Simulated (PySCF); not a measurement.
(Me)3Zr-O-SiH3, C3H12OSiZr (singlet state).
Geometry (PBE0-D3(BJ)/def2-SVP, Å), atoms numbered from 1 in this order:
```
atom  x, y, z in Å
Zr1    0.0600    0.1823   -0.3305
C2     0.9738   -1.2276   -1.7831
C3    -1.8438    0.9309   -1.1966
C4     1.4353    1.9071   -0.0907
O5    -0.2480   -0.7003    1.3674
Si6   -0.5299   -1.4620    2.8163
H7     2.0547   -1.3659   -1.5959
H8     0.8674   -0.8286   -2.8100
H9     0.5065   -2.2285   -1.7689
H10   -2.1527    1.8873   -0.7349
H11   -2.6840    0.2231   -1.0815
H12   -1.7148    1.1163   -2.2800
H13    1.1773    2.6896   -0.8301
H14    1.4102    2.3758    0.9087
H15    2.4802    1.6017   -0.2879
H16    0.7616   -1.9196    3.4086
H17   -1.1950   -0.5189    3.7641
H18   -1.4152   -2.6456    2.6029
```

Computed with PBE0-D3(BJ)/def2-SVP geometry optimisation, gas phase, def2 core potentials past Kr (PySCF 2.14.0).

(1) Which atoms are bound to Zr1, and at what distances?

(2) List the angles at Zr1.

(3) What is the shape at Zr1?

(4) What are the other bond lengths?

(5) Give some angles away from the centre.

Results:

(1) 4 atoms: O5 1.938 Å, C4 2.219 Å, C2 2.221 Å, C3 2.221 Å. The nearest atom not counted as bound is H13, at 2.79 Å (others tie with it).

(2) 
```tsv
angle	degrees	distance of the outer atoms (Å)
C3–Zr1–O5	111.0	3.43
C4–Zr1–O5	111.0	3.43
C2–Zr1–O5	110.4	3.42
C2–Zr1–C3	108.2	3.60
C3–Zr1–C4	108.1	3.60
C2–Zr1–C4	108.0	3.59
```

(3) Tetrahedral: angles from 108.0° to 111.0°; τ4 = (360° − α − β)/141° = 0.98 with α and β the two widest (0 for a square, 1 for a tetrahedron).

(4) C2–H7 and 8 like bonds 1.106 Å; O5–Si6 1.661 Å; Si6–H16, Si6–H17, Si6–H18 1.493 Å.

(5) Zr1–O5–Si6 179.3°.

Charge 0, singlet. PBE0-D3(BJ)/def2-SVP frequencies: not computed here.

The PBE0-D3(BJ)/def2-SVP geometry optimisation behind this (18 atoms in its input) took 4.3 min on one thread of AMD EPYC 7B13, with a peak memory of 0.69 GiB. The host was shared, so the time is rough.
